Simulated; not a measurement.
Results of a calculation; reference values are marked as such.
Species: Ho4+. Configuration: [Xe] 4f9 (the NIST ground configuration).

Level of theory: scalar-relativistic Kohn-Sham, LDA (Slater exchange, Perdew-Wang correlation), spin-polarised, spherical densities, point nucleus; open shells are filled with parallel spins first (spin-orbit coupling, left out, can overturn this in heavy ions) (a radial shooting solver on a logarithmic mesh with Libxc functionals).

Energy parts (hartree):
| part | energy |
|---|---|
| total | -12605.1368 |
| kinetic | 13631.1546 |
| electron-nucleus | -30776.4663 |
| Hartree | 4800.6002 |
| exchange-correlation | -260.4252 |

Orbitals (lengths in bohr, moments of r in powers of bohr):
1s up: occ. 1; eigenvalue (hartree) -2039.734; <r> 0.02075; <r^2> 0.0005888; <1/r> 76.01
1s down: occ. 1; eigenvalue (hartree) -2039.734; <r> 0.02075; <r^2> 0.0005888; <1/r> 76.01
2s up: occ. 1; eigenvalue (hartree) -342.9003; <r> 0.08815; <r^2> 0.009180; <1/r> 17.68
2s down: occ. 1; eigenvalue (hartree) -342.8965; <r> 0.08815; <r^2> 0.009180; <1/r> 17.68
2p up: occ. 3; eigenvalue (hartree) -304.1202; <r> 0.07809; <r^2> 0.007446; <1/r> 16.38
2p down: occ. 3; eigenvalue (hartree) -304.1174; <r> 0.07809; <r^2> 0.007446; <1/r> 16.38
3s up: occ. 1; eigenvalue (hartree) -78.22049; <r> 0.2302; <r^2> 0.06054; <1/r> 6.506
3s down: occ. 1; eigenvalue (hartree) -78.13426; <r> 0.2300; <r^2> 0.06047; <1/r> 6.511
3p up: occ. 3; eigenvalue (hartree) -66.37173; <r> 0.2292; <r^2> 0.06086; <1/r> 6.090
3p down: occ. 3; eigenvalue (hartree) -66.28604; <r> 0.2290; <r^2> 0.06077; <1/r> 6.095
3d up: occ. 5; eigenvalue (hartree) -51.29812; <r> 0.2081; <r^2> 0.05083; <1/r> 5.777
3d down: occ. 5; eigenvalue (hartree) -51.23128; <r> 0.2079; <r^2> 0.05073; <1/r> 5.781
4s up: occ. 1; eigenvalue (hartree) -17.12797; <r> 0.5179; <r^2> 0.3028; <1/r> 2.758
4s down: occ. 1; eigenvalue (hartree) -16.95329; <r> 0.5181; <r^2> 0.3030; <1/r> 2.757
4p up: occ. 3; eigenvalue (hartree) -13.21419; <r> 0.5484; <r^2> 0.3421; <1/r> 2.529
4p down: occ. 3; eigenvalue (hartree) -13.04279; <r> 0.5488; <r^2> 0.3426; <1/r> 2.527
4d up: occ. 5; eigenvalue (hartree) -7.92491; <r> 0.5917; <r^2> 0.4059; <1/r> 2.240
4d down: occ. 5; eigenvalue (hartree) -7.75834; <r> 0.5928; <r^2> 0.4077; <1/r> 2.235
4f up: occ. 7; eigenvalue (hartree) -2.12149; <r> 0.7374; <r^2> 0.6853; <1/r> 1.730
4f down: occ. 2; eigenvalue (hartree) -1.97055; <r> 0.7540; <r^2> 0.7232; <1/r> 1.706
5s up: occ. 1; eigenvalue (hartree) -3.61842; <r> 1.218; <r^2> 1.664; <1/r> 1.093
5s down: occ. 1; eigenvalue (hartree) -3.54184; <r> 1.230; <r^2> 1.696; <1/r> 1.081
5p up: occ. 3; eigenvalue (hartree) -2.62340; <r> 1.395; <r^2> 2.193; <1/r> 0.9389
5p down: occ. 3; eigenvalue (hartree) -2.56603; <r> 1.412; <r^2> 2.246; <1/r> 0.9254
5d up: occ. 0; eigenvalue (hartree) -1.41747; <r> 1.867; <r^2> 3.967; <1/r> 0.6844
5d down: occ. 0; eigenvalue (hartree) -1.38935; <r> 1.898; <r^2> 4.100; <1/r> 0.6708
6s up: occ. 0; eigenvalue (hartree) -1.22366; <r> 2.708; <r^2> 8.155; <1/r> 0.4780
6s down: occ. 0; eigenvalue (hartree) -1.21132; <r> 2.730; <r^2> 8.288; <1/r> 0.4745

The highest occupied level is 4f down at -53.621 eV. Summed over all electrons, <r^2> = 30.71 bohr^2, which gives a Langevin (diamagnetic) susceptibility term of -24.3 x 10^-6 cm^3/mol. The density falls to 0.001 e/bohr^3 at r = 3.00 bohr.

Timing: the run behind this took 0.38 s of wall time on one thread (processor not recorded).
